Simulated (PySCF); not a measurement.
A survey of 31P NMR shifts

Level of theory: structure optimised with GFN2-xTB, NMR shieldings at PBE0/pcSseg-1/GIAO, in PySCF 2.14 (non-relativistic, averaged over atoms made equivalent by symmetry, fast rotation or ring inversion, one conformer, no solvent model).

Shieldings were converted by a linear fit to measured shifts: 31P (scatter 18.1 ppm rms vs H3PO4, solution or neat liquid). A few per cent of atoms miss by over 2 rms, more outside the fitted compound classes.

(1) Give the 31P shifts of `C#Cc1ccnc([SiH3])p1`, `CCCN(C)[SiH2]P`, `C=Pn1cccc1`, `C=[P@](C)(P)C(C)(C)C`, `[SiH3]c1cpccp1`, `C=C(C)[Si@@H]([SiH3])[SiH2]P`.

(2) Match the shifts 229.2, 185.4, 9.8, -247.7 ppm to `CC(C)[P@@H](=O)CC#N`, `C=C(C)[SiH2][Si@H]([SiH3])P`, `Cc1cpccn1`, `Cc1cncpc1`.

Answers

(1) 
```
                                                      compound                                         environment  δ (ppm)
                                           C#Cc1ccnc([SiH3])p1      phosphorus bonded to 2 C, in a 6-membered ring    241.0
                                                CCCN(C)[SiH2]P                        phosphorus bonded to Si, 2 H   -246.7
                                                    C=Pn1cccc1                           phosphorus bonded to C, N    242.0
[CH2:1]=[P@:2]([CH3:3])([PH2:4])[C:5]([CH3:6])([CH3:7])[CH3:8]                     P2: phosphorus bonded to 3 C, P     11.6
[CH2:1]=[P@:2]([CH3:3])([PH2:4])[C:5]([CH3:6])([CH3:7])[CH3:8]                     P4: phosphorus bonded to P, 2 H   -144.5
                   [SiH3:1][c:2]1[cH:3][p:4][cH:5][cH:6][p:7]1  P7: phosphorus bonded to 2 C, in a 6-membered ring    238.4
                   [SiH3:1][c:2]1[cH:3][p:4][cH:5][cH:6][p:7]1  P4: phosphorus bonded to 2 C, in a 6-membered ring    207.5
                                  C=C(C)[Si@@H]([SiH3])[SiH2]P                        phosphorus bonded to Si, 2 H   -252.0
```

(2) 229.2: Cc1cpccn1 (phosphorus bonded to 2 C, in a 6-membered ring); 185.4: Cc1cncpc1 (phosphorus bonded to 2 C, in a 6-membered ring); 9.8: CC(C)[P@@H](=O)CC#N (phosphorus bonded to 2 C, O, H); -247.7: C=C(C)[SiH2][Si@H]([SiH3])P (phosphorus bonded to Si, 2 H).

Cost: 10 timed runs behind this (PBE0/pcSseg-1 NMR shielding; inputs of 13 to 24 atoms) needed 31 s to 2.1 min of wall time each (median 45 s), on one thread of various Arm Neoverse and Intel Xeon processors (where recorded). Some hosts were shared with other jobs.
